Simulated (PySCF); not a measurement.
Someone meant to run MP2/STO-3G (PySCF) on C6H7, charge +1, singlet, at a GFN2-xTB geometry (a state made from the parent by changing its charge).

PySCF was given this input:
```python
from pyscf import gto, scf, mp

mol = gto.M(
    atom='''
C    -0.78987311   -1.14159049    0.06111148
C     0.56046502   -1.29367047    0.22561054
C     1.40035903   -0.17551598    0.17286881
C     0.89539825    1.11119779   -0.04588995
C    -0.45024024    1.29702185   -0.21419859
C    -1.37617678    0.17248506   -0.16988361
H    -1.45061302   -1.99634301    0.09942031
H     2.46545691   -0.30901153    0.30435096
H     1.57421795    1.95025323   -0.08024965
H    -0.85430503    2.28523317   -0.38395338
H    -2.16951941    0.36691078    0.57358255
H    -1.99111696    0.15456846   -1.08719675
''',
    basis='sto-3g',
    charge=1,
    spin=0,
    verbose=3,
)

mf = scf.RHF(mol)
mf.kernel()

pt = mp.MP2(mf)
pt.kernel()
print('E(MP2) = %.10f' % pt.e_tot)
mf.analyze()
```

It wrote (shortened):

```
Traceback (most recent call last):
  File "input.py", line 3, in <module>
  File "site-packages/pyscf/gto/mole.py", line 119, in M
  File "site-packages/pyscf/gto/mole.py", line 2604, in build
  File "site-packages/pyscf/gto/mole.py", line 2392, in nelec
RuntimeError: Electron number 41 and spin 0 are not consistent
Note mol.spin = 2S = Nalpha - Nbeta, not 2S+1
```

Question: What went wrong, and how is it mended?

Answer: The line of atom 8 (H) was lost. The run stops with an error: `RuntimeError: Electron number 41 and spin 0 are not consistent`. Mend: put the missing hydrogen line back.
```diff
     atom='''
-C    -0.78987311   -1.14159049    0.06111148
-C     0.56046502   -1.29367047    0.22561054
-C     1.40035903   -0.17551598    0.17286881
-C     0.89539825    1.11119779   -0.04588995
-C    -0.45024024    1.29702185   -0.21419859
-C    -1.37617678    0.17248506   -0.16988361
-H    -1.45061302   -1.99634301    0.09942031
-H     2.46545691   -0.30901153    0.30435096
-H     1.57421795    1.95025323   -0.08024965
-H    -0.85430503    2.28523317   -0.38395338
-H    -2.16951941    0.36691078    0.57358255
-H    -1.99111696    0.15456846   -1.08719675
+C    -0.789873   -1.141590    0.061111
+C     0.560465   -1.293670    0.225611
+C     1.400359   -0.175516    0.172869
+C     0.895398    1.111198   -0.045890
+C    -0.450240    1.297022   -0.214199
+C    -1.376177    0.172485   -0.169884
+H    -1.450613   -1.996343    0.099420
+H     0.986287   -2.271178    0.396334
+H     2.465457   -0.309012    0.304351
+H     1.574218    1.950253   -0.080250
+H    -0.854305    2.285233   -0.383953
+H    -2.169519    0.366911    0.573583
+H    -1.991117    0.154568   -1.087197
 ''',
```
The mended run converges to -228.59629 Eh.
